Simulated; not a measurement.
Bk I, configuration [Rn] 5f8 6d0.5 7s1.5 7p1 (fractional occupations, a model configuration). Calculated with a radial shooting solver on a logarithmic mesh with Libxc functionals: scalar-relativistic Kohn-Sham, r2SCAN, spin-polarised, spherical densities, finite nucleus; open shells are filled with parallel spins first (spin-orbit coupling, left out, can overturn this in heavy ions); meta-GGA in the generalised Kohn-Sham scheme; Fermi nuclear charge, rms radius 5.82 fm (estimated from 0.836 A^(1/3) + 0.57 fm).

Normalised radial functions P(r) = r R(r), r in bohr:

r         6p down    6d up
0.003176   0.0161   0.0002
0.004409   0.0264   0.0004
0.00612    0.0423   0.0010
0.008496   0.0659   0.0023
0.01179    0.0977   0.0053
0.0165     0.1357   0.0118
0.02291    0.1655   0.0245
0.0318     0.1626   0.0471
0.04415    0.0939   0.0810
0.06129   -0.0506   0.1179
0.08576   -0.2054   0.1294
0.119     -0.2007   0.0720
0.1653     0.0499  -0.0615
0.2294     0.3128  -0.1767
0.321      0.1563  -0.1129
0.4457    -0.3299   0.1277
0.6186    -0.4301   0.2838
0.8588     0.1553   0.1171
1.192      0.7926  -0.2649
1.668      0.8760  -0.5680
2.316      0.5277  -0.6232
3.215      0.1866  -0.5025
4.463      0.0380  -0.3213
6.195      0.0046  -0.1524
8.669      0.0003  -0.0458
12.03      0.0000  -0.0077
16.71      0.0000  -0.0006

6p down: eigenvalue -27.671 eV, 4 radial nodes at r = 0.0554, 0.157, 0.359, 0.802 bohr, <r> = 1.66 bohr, 90 % of the charge inside 2.41 bohr. 6d up: eigenvalue -3.808 eV, 3 radial nodes at r = 0.144, 0.380, 0.957 bohr, <r> = 2.91 bohr, 90 % of the charge inside 4.66 bohr.

Timing: the run behind this took 0.35 s of wall time on one thread (processor not recorded).
